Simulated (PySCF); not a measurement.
Computed at M06-2X/def2-TZVP // GFN2-xTB with PySCF (density fitting, grid level 3). Enthalpies at 298.15 K use unscaled GFN2-xTB harmonic frequencies.

Question: Rank by C–H bond dissociation enthalpy (kJ/mol), weakest such bond computed, lowest first.
A. `F[C@H]1CC=CO1` (C4H5FO)
B. `COCCCN` (C4H11NO)
C. `BC[SiH3]` (CH7BSi)
D. `C=COCC(=O)O` (C4H6O3)

Answer: A (353), B (376), C (398), D (463).

Sites or products: `BC[SiH3]` (CH7BSi): `B[CH][SiH3]` + H•; `F[C@H]1CC=CO1` (C4H5FO): `F[C@H]1[CH]C=CO1` + H•; 3-methoxypropylamine: `COCC[CH]N` + H•; `C=COCC(=O)O` (C4H6O3): `C=[C]OCC(=O)O` + H•.

Others at the same level:
| molecule | C–H bond dissociation enthalpy (kJ/mol), weakest such bond computed |
| --- | --- |
| 2-methyl-1-pentene, `C=C(C)CCC` (C6H12) | 360 |
| `CCOCOC=O` (C4H8O3) | 391 |
| `CC[C@@H](C)CF` (C5H11F) | 398 |
| `CCC[C@@H](C)F` (C5H11F) | 405 |

Run times: 8 timed runs behind this (inputs of 10 to 18 atoms) needed 2 to 14 min of wall time each (median 6.3 min), on one thread of various AMD EPYC, Arm Neoverse and Intel Xeon processors. The hosts were shared, so the times are rough.
